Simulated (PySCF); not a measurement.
Choosing a molecule for a target property.

Each SMILES stands for a single optimised conformer of the isolated species, non-relativistic unless stated. Electronic properties by PySCF.

The conformers computed, where there is a choice (atom-mapped SMILES and torsion angles):
- `[CH3:1]/[CH:2]=[C:3](\[CH2:4][C:5]#[N:6])[CH:7]([Cl:8])[Cl:9]`: C2–C3–C4–C5 67°, C2–C3–C7–Cl8 -120°
- `[OH:1][SiH:2]([OH:3])[S:4][SiH:5]1[CH2:6][CH2:7]1`: O1–Si2–S4–Si5 153°, Si2–S4–Si5–C6 -162°, H–O1–Si2–O3 162°, H–O3–Si2–O1 -28°
- `[F:1][C:2]([F:3])([F:4])[CH2:5][O:6][SiH2:7][SiH3:8]`: F1–C2–C5–O6 -57°, C2–C5–O6–Si7 -89°, C5–O6–Si7–Si8 -179°
- `[CH2:1]=[CH:2][N:3]([SiH3:4])[SiH2:5][F:6]`: C1–C2–N3–Si4 1°, C2–N3–Si5–F6 179°
- `[O:1]=[CH:2]/[C:3]([SiH3:4])=[CH:5]\[C:6]([F:7])([F:8])[F:9]`: O1–C2–C3–Si4 0°, C3–C5–C6–F7 60°

The conformers of `N#C[C@@H]1C[C@@H](Cl)C[C@H]1Cl` aren't listed.

Question: Wanted: HOMO energy below -9 eV (CAM-B3LYP/def2-SVPD) and dipole moment above 4.4 D (CAM-B3LYP/def2-SVPD), at GFN2-xTB geometries. Which candidate meets both?
A. `C/C=C(\CC#N)C(Cl)Cl`
B. `FC(F)(F)CO[SiH2][SiH3]`
C. `O[SiH](O)S[SiH]1CC1`
D. `C#CC#CC#N`

Answer: D. Computed values:
```csv
species,HOMO energy,dipole moment
FC(F)(F)CO[SiH2][SiH3],-9.94 eV,2.04 D
C#CC#CC#N,-9.51 eV,4.67 D
C/C=C(\CC#N)C(Cl)Cl,-9.36 eV,4.22 D
O[SiH](O)S[SiH]1CC1,-7.87 eV,0.86 D
```

Question: Wanted: lowest singlet excitation between 5 eV and 5.64 eV (TDDFT CAM-B3LYP/def2-SVPD) and electronic spatial extent ⟨r²⟩ about the centre of nuclear charge below 1700 bohr² (CAM-B3LYP/def2-SVPD), at GFN2-xTB geometries. Which candidate meets both?
A. `C#CC#CC#N`
B. `O[SiH](O)S[SiH]1CC1`
C. `C/C=C(\CC#N)C(Cl)Cl`
D. `C=CN([SiH3])[SiH2]F`
E. `FC(F)(F)CO[SiH2][SiH3]`

Answer: B. Computed values:
| species | lowest singlet excitation | electronic spatial extent ⟨r²⟩ about the centre of nuclear charge |
| --- | --- | --- |
| C#CC#CC#N | 4.02 eV | 776 bohr² |
| O[SiH](O)S[SiH]1CC1 | 5.59 eV | 1621 bohr² |
| C=CN([SiH3])[SiH2]F | 5.69 eV | 1010 bohr² |
| C/C=C(\CC#N)C(Cl)Cl | 6.66 eV | 1763 bohr² |
| FC(F)(F)CO[SiH2][SiH3] | 6.92 eV | 1869 bohr² |

Question: Wanted: static isotropic polarisability below 84 au (CAM-B3LYP/def2-SVPD) and HOMO–LUMO gap below 8 eV (CAM-B3LYP/def2-SVPD), at GFN2-xTB geometries. Which candidate meets both?
A. `FC(F)(F)/C=C(/[SiH3])C=O`
B. `C#CC#CC#N`
C. `C/C=C(\CC#N)C(Cl)Cl`
D. `C=CN([SiH3])[SiH2]F`
E. `FC(F)(F)CO[SiH2][SiH3]`
F. `N#C[C@@H]1C[C@@H](Cl)C[C@H]1Cl`

Answer: A. Computed values:
| species | static isotropic polarisability | HOMO–LUMO gap |
| --- | --- | --- |
| C#CC#CC#N | 71.3 au | 8.10 eV |
| FC(F)(F)/C=C(/[SiH3])C=O | 80.3 au | 7.94 eV |
| C=CN([SiH3])[SiH2]F | 82.0 au | 8.65 eV |
| FC(F)(F)CO[SiH2][SiH3] | 86.0 au | 10.37 eV |
| N#C[C@@H]1C[C@@H](Cl)C[C@H]1Cl | 95.3 au | 10.55 eV |
| C/C=C(\CC#N)C(Cl)Cl | 102.2 au | 9.43 eV |

Cost: 7 timed runs behind this (TDDFT CAM-B3LYP/def2-SVPD; inputs of 7 to 16 atoms) needed 13 s to 2.7 min of wall time each (median 1.9 min), on one thread of various Arm Neoverse and Intel Xeon processors (where recorded). Some hosts were shared, so the times are rough.
